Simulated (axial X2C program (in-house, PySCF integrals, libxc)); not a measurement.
Ω levels of FmCN⁺ from open-shell CI on f12 s0

Calculated with an axial X2C code built on PySCF integrals: two-component X2C with atomic mean-field Coulomb and Gaunt terms, basis Fm dyall-v3z, C dyall-v3z, N dyall-v3z (cores contracted in-house). Orbitals come from Hartree–Fock averaged over the configuration Fm f12 s0; CI then distributes these electrons over the f, s shells of Fm.

Fm–C–N held linear, bonds 2.366 and 1.160 Å (the second held) (near the minimum of the configuration average).

Active spinors (ω > 0):

| shell | ω | ε (eV) | character |
| --- | --- | --- | --- |
| f | 5/2 | -18.05 | 100% Fm f |
| f | 3/2 | -17.94 | 100% Fm f |
| f | 1/2 | -17.83 | 99% Fm f |
| f | 7/2 | -16.02 | 100% Fm f |
| f | 5/2 | -15.92 | 100% Fm f |
| f | 3/2 | -15.84 | 100% Fm f |
| f | 1/2 | -15.74 | 99% Fm f |
| s | 1/2 | -5.73 | 71% Fm s, 17% Fm p, 7% Fm d |

Lowest levels of this model:

```
Ω  energy (cm⁻¹)     g∥  configuration
0              0   0.00       100% f12
1             27   2.33       100% f12
2            133   4.68       100% f12
3            376   7.03       100% f12
4            800   9.36       100% f12
5           1363  11.66       100% f12
6           1890  13.96       100% f12
4           4706   9.19       100% f12
3           4786   6.83       100% f12
2           5004   4.55       100% f12
0           5067   0.00       100% f12
1           5075   2.26       100% f12
0          12921   0.00       100% f12
1          12976   2.06       100% f12
2          13151   4.14       100% f12
3          13509   6.19       100% f12
4          14033   8.26       100% f12
5          14660  10.31       100% f12
2          15070   3.59       100% f12
1          16133   1.80       100% f12
0          16286   0.00       100% f12
0          17709   0.00       100% f12
```

g∥ is the magnitude of 2⟨Lz + ge Sz⟩ for the +Ω component.

This point took 6.2 s on 1 thread of Intel(R) Xeon(R) Platinum 8259CL CPU @ 2.50GHz (Skylake/Cascade Lake), with other jobs on the host.

There is no dynamic correlation: spin–orbit spacings and, for f shells, spacings inside one term are the most reliable numbers, splittings between terms come out too wide, and energies between configurations are not reliable, so the lowest level need not be the ground state of the molecule. At most 4 roots were kept for each Ω > 0 (twice that for Ω = 0) within 2.2 eV of the lowest, so higher up levels can be missing between those listed; levels with Ω > 0 are doubly degenerate and listed once, Ω = 0 levels singly. States that fill the shells left empty in the average are placed too high. The molecule was held linear; bending was not examined.
